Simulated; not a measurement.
Consider the cleavage of the Si–B bond: `B[SiH](C)C` + `BN[SiH2]C` → `BN([SiH2]C)[SiH](C)C` + BH₃.

Program: an electronic-structure code. Geometries: PBE0-D4/def2-TZVP. ΔE: electronic, gas phase. CBS: MP2 limit from def2 TZ/QZ plus the TZ coupled-cluster correction, frozen cores. This one scheme is used for every species. One conformer a species, not always the lowest.

`B[SiH](C)C`:

Cartesian coordinates in Å:
```
B 1.594 0.017 -1.293
Si -0.188 -0.080 -0.370
C -0.322 -1.487 0.867
C -0.718 1.541 0.418
H 2.004 1.040 -1.765
H 2.270 -0.957 -1.463
H -1.114 -0.371 -1.518
H 0.352 -1.328 1.713
H -1.338 -1.569 1.260
H -0.058 -2.440 0.403
H -0.685 2.356 -0.308
H -0.059 1.805 1.249
H -1.737 1.473 0.808
```

`BN[SiH2]C`:

```xyz
12

B     2.104   -0.261   -0.600
N     1.108   -0.187    0.377
Si   -0.575   -0.632    0.195
C    -1.682    0.866    0.128
H     3.219    0.096   -0.343
H     1.822   -0.683   -1.686
H     1.387    0.173    1.280
H    -0.964   -1.475    1.360
H    -0.674   -1.425   -1.053
H    -2.729    0.564    0.035
H    -1.586    1.468    1.035
H    -1.429    1.496   -0.728
```

`BN([SiH2]C)[SiH](C)C`:

```xyz
21

B    -1.863   -0.963    0.972
N    -0.842   -0.314    0.255
Si   -0.317   -1.074   -1.239
C     0.747   -2.565   -0.906
Si   -0.092    1.169    0.839
C    -0.550    2.600   -0.266
C     1.762    0.948    0.897
H    -2.342   -1.975    0.530
H    -2.255   -0.520    2.015
H    -1.508   -1.449   -2.044
H     0.464   -0.060   -2.003
H     0.191   -3.310   -0.331
H     1.070   -3.028   -1.842
H     1.637   -2.287   -0.336
H    -0.616    1.399    2.210
H    -0.196    2.442   -1.288
H    -1.634    2.734   -0.300
H    -0.107    3.529    0.103
H     2.037    0.115    1.548
H     2.240    1.851    1.286
H     2.175    0.758   -0.097
```

BH₃:

```xyz
4

B     0.000    0.000    0.000
H     1.167    0.250   -0.033
H    -0.413   -0.994   -0.517
H    -0.754    0.744    0.550
```

```json
{"species": "`B[SiH](C)C`", "CCSD(T)/CBS(def2) energy (Eh)": "-395.37653"}
{"species": "`BN[SiH2]C`", "CCSD(T)/CBS(def2) energy (Eh)": "-411.50828"}
{"species": "`BN([SiH2]C)[SiH](C)C`", "CCSD(T)/CBS(def2) energy (Eh)": "-780.36303"}
{"species": "BH₃", "CCSD(T)/CBS(def2) energy (Eh)": "-26.55200"}
```

(1) Work out ΔE.

Largest T1 diagnostic among the species: 0.012.

Answers

(1) ΔE = (-780.36303) + (-26.55200) − (-395.37653) − (-411.50828) = -0.03022 Eh = -19.0 kcal/mol.

The D4 term adds −4.8 kcal/mol with B3LYP and −2.8 kcal/mol with PBE0; it sums over pairs of atoms, weighted by their polarisabilities, and B3LYP, whose exchange is more repulsive, gets the larger term. From PBE to PBE0 (25 % exact exchange), in def2-TZVPP and without D4, ΔE moves by −2.0 kcal/mol.

B3LYP here is the variant with VWN-RPA as its local correlation; programs differ in this.

Wall times of runs on species here (4 to 21 atoms): PBE0-D4/def2-TZVPP single point (4 runs), 0.45 to 9 s each on 2 to 4 threads, plus one NVIDIA H100 GPU for one of the runs; CCSD(T)/def2-TZVPP single point (4 runs), 0.85 to 44 s each on 2 to 4 threads, plus one NVIDIA H100 GPU for 2 of the runs; PBE0-D4/def2-TZVP relaxation (4 runs), 2 to 52 s each on 2 to 4 threads, plus one NVIDIA H100 GPU for one of the runs; PBE0-D4/def2-TZVP vibrational analysis (2 runs), 3.5 s to 3.8 min each on 2 threads. They ran on AMD EPYC 7R13 or Intel Xeon Platinum 8375C (where recorded). Some hosts and some GPUs were shared with other jobs. The program was a development build.
